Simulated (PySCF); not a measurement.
One entry of a table of gas-phase calculations, keyed by method.

```json
{
 "formula": "C4H3F4NS",
 "smiles": "N#C[C@H](CF)SC(F)(F)F",
 "charge": 0,
 "multiplicity": 1,
 "geometry_level": "GFN2-xTB",
 "atoms_angstrom": [
  ["N", -0.574, 0.566, 2.512],
  ["C", -0.569, 0.386, 1.385],
  ["C", -0.561, 0.126, -0.035],
  ["C", -1.873, -0.52, -0.494],
  ["F", -2.868, 0.411, -0.467],
  ["S", 0.807, -1.048, -0.453],
  ["C", 2.217, 0.089, -0.175],
  ["F", 2.425, 0.334, 1.114],
  ["F", 2.017, 1.265, -0.774],
  ["F", 3.318, -0.447, -0.679],
  ["H", -0.396, 1.055, -0.592],
  ["H", -1.781, -0.874, -1.526],
  ["H", -2.167, -1.342, 0.167]
 ],
 "electronic_structure_code": "PySCF",
 "results": {
  "GFN2-xTB geometry": {
   "point_group": "C1",
   "rotational_constants_GHz": [1.97, 0.702, 0.612]
  },
  "CAM-B3LYP/def2-SVPD ground state and vertical TDDFT (core frozen in the response)": {
   "dipole_D": 3.75,
   "homo_eV": -9.92,
   "lumo_eV": -0.3,
   "S1_eV": 5.37,
   "strongest_line_of_8_singlets_eV": 7.7,
   "T1_tda_eV": 4.8,
   "polarisability_au": 74.4,
   "r2_bohr2_about_centre_of_nuclear_charge": 1741.8,
   "singlets_eV_and_f": [
    [5.37, 0.001],
    [6.85, 0.005],
    [7.32, 0.003],
    [7.55, 0.027],
    [7.7, 0.072],
    [7.97, 0.022],
    [8.27, 0.032],
    [8.41, 0.011]
   ],
   "triplets_tda_eV": [4.8, 5.85, 6.18]
  }
 }
}
```

S1 lies 4.25 eV below the HOMO–LUMO gap; its leading configuration is HOMO→LUMO, weight 0.91. No computed singlet falls in the visible range (750 to 380 nm, 1.65 to 3.26 eV); S1 lies 2.11 eV above its blue end. The rotational constants make it an asymmetric top with κ = (2B − A − C)/(A − C) = -0.87, nearer the prolate limit (−1).

The values belong to the conformer `[N:1]#[C:2][C@H:3]([CH2:4][F:5])[S:6][C:7]([F:8])([F:9])[F:10]`: C2–C3–C4–F5 72°, C2–C3–S6–C7 -71°, C3–S6–C7–F8 73°.

Run time: the TDDFT CAM-B3LYP/def2-SVPD run behind this (13 atoms in its input) took 2.8 min (wall time) on one thread (processor not recorded).
